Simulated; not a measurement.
Species: ZnOH (charge +1, singlet). SMILES: [OH][Zn+]
Geometry from a B3LYP-D3(BJ)/def2-TZVP optimisation:
```xyz
3

Zn    -0.3083    -0.1521    -0.2402
O      1.0250     0.3996     0.7871
H      1.0481     1.3651     0.9097
```
Charge +1, spin multiplicity 1.

Wanted: vertical ionisation energy to the doublet, in eV. Terms: dispersion terms only where a functional's name holds one; each state is the SCF solution reached for its charge and spin; spin-orbit terms left out; non-relativistic; 6-31G* and kin with 6d, 5d where marked; UHF or UKS for open shells. Ab initio and DFT rows: single points at B3LYP-D3(BJ) geometries. The spin state of an ion or metal species was assumed, not searched.

```tsv
species	coefficient	E at B3LYP/6-31G*, Eh	E at wB97M-V/def2-TZVPD, Eh
charge 2, doublet	+1	-1853.95647	-1854.15680
charge 1, singlet	-1	-1854.59667	-1854.79606
```

 1 Eh = 27.2114 eV.

Problem. Work the quantity out at each level.

Solution. 
- B3LYP/6-31G*: the sum of coefficient times E is 0.64020 Eh, or 17.421 eV. Result: 17.42 eV.
- wB97M-V/def2-TZVPD: the sum of coefficient times E is 0.63926 Eh, or 17.395 eV. Result: 17.40 eV.
